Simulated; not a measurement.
All-electron atom: Rn IV in [Hg] 6p3 (the NIST ground configuration). Method: scalar-relativistic Kohn-Sham, AM05, spin-unpolarised, spherical densities, finite nucleus; Fermi nuclear charge, rms radius 5.6915 fm; computed with a radial shooting solver on a logarithmic mesh with Libxc functionals.

Local quantities along the radius. ELF = 1/(1 + alpha^2) is the electron localisation function; alpha = (tau - tau_W)/tau_unif compares the Pauli kinetic energy density with that of the uniform gas; r v_xc is r times the local exchange-correlation potential (hartree bohr). tau is taken from the large components.

| r (bohr) | ELF | alpha | r v_xc |
|---|---|---|---|
| 0.0005854 | 1.000 | 0.01918 | -0.08415 |
| 0.0007998 | 1.000 | 0.02054 | -0.09856 |
| 0.001101 | 0.999 | 0.02272 | -0.1208 |
| 0.001505 | 0.999 | 0.02602 | -0.1505 |
| 0.002056 | 0.999 | 0.03128 | -0.1883 |
| 0.002831 | 0.998 | 0.04029 | -0.2354 |
| 0.003867 | 0.997 | 0.05595 | -0.2887 |
| 0.005283 | 0.993 | 0.08613 | -0.3469 |
| 0.007276 | 0.977 | 0.1532 | -0.4064 |
| 0.00994 | 0.912 | 0.3100 | -0.4566 |
| 0.01358 | 0.680 | 0.6860 | -0.4914 |
| 0.0187 | 0.374 | 1.294 | -0.5232 |
| 0.02555 | 0.384 | 1.266 | -0.6101 |
| 0.0349 | 0.642 | 0.7467 | -0.7394 |
| 0.04806 | 0.736 | 0.5987 | -0.8572 |
| 0.06566 | 0.500 | 1.000 | -0.8992 |
| 0.08971 | 0.371 | 1.301 | -0.9752 |
| 0.1235 | 0.668 | 0.7052 | -1.154 |
| 0.1688 | 0.599 | 0.8187 | -1.210 |
| 0.2306 | 0.299 | 1.530 | -1.192 |
| 0.3175 | 0.669 | 0.7029 | -1.415 |
| 0.4338 | 0.626 | 0.7731 | -1.432 |
| 0.5926 | 0.314 | 1.477 | -1.236 |
| 0.8161 | 0.624 | 0.7762 | -1.296 |
| 1.115 | 0.564 | 0.8788 | -1.228 |
| 1.523 | 0.372 | 1.299 | -1.047 |
| 2.098 | 0.550 | 0.9051 | -0.9458 |
| 2.866 | 0.493 | 1.015 | -0.6910 |
| 3.915 | 0.094 | 3.108 | -0.4061 |
| 5.391 | 0.002 | 25.05 | -0.2206 |

On this mesh the ELF has minima near r = 0.022, 0.077, 0.23, 0.59, 1.5 bohr, which separate the shells, and maxima near 0.048 (0.74), 0.14 (0.71), 0.37 (0.72), 0.95 (0.66), 2.4 (0.59).

Self-consistent cycle (total energy in hartree, residual of the potential): 1: -23507.64460, 2e+01; 2: -23528.76812, 1e+01; 3: -23533.64761, 1e+00; 4: -23533.39730, 7e-01; 5: -23533.43483, 3e-02; 6: -23533.44006, 7e-03; 7: -23533.44012, 9e-04; 8: -23533.44014, 1e-03; 9: -23533.44015, 3e-05; 10: -23533.44015, 2e-05; 11: -23533.44015, 5e-06; 12: -23533.44015, 4e-07; 13: -23533.44015, 1e-08.

Cost: the run behind this took 0.22 s on one thread of Arm Neoverse N1. The host was shared with other jobs.
